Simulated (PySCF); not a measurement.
## Ionising LiAt

r²SCAN; basis Li cc-pVDZ, At cc-pVDZ-PP with ECP60; scalar-relativistic core potentials; PySCF 2.14. Neutral (UKS): singlet (closed shell), Re = 2.513 Å, ωe = 458 cm⁻¹, De = 3.47 eV, HOMO -5.19 eV, LUMO -1.31 eV.

LiAt⁺ (UKS): doublet (π ↑), Re = 2.864 Å, ωe = 270 cm⁻¹. The energies at the minima are -270.18603 hartree for LiAt and -269.88630 for LiAt⁺.

Task: Work out the adiabatic ionisation energy, without and with harmonic zero-point energies (1 hartree = 27.2114 eV, 1 eV = 8065.5 cm⁻¹), and the change of the bond length.

Result: At r²SCAN: 0.29973 hartree = 8.156 eV between the minima; the zero-point term (270.0 − 458.0)/2 cm⁻¹ = -0.012 eV makes it 8.144 eV. Re changes by +35.1 pm against the neutral. Minus the HOMO energy is 5.19 eV, -2.97 eV from the value between the minima; self-interaction puts the Kohn–Sham level too high, less so with exact exchange. The electron leaves a π orbital, and the ion is left as a loose complex of an ion and an atom.

Spin–orbit coupling is left out, which matters for elements this heavy, above all for dissociation energies. States were picked by a PBE0 search and need not be the measured ground states.
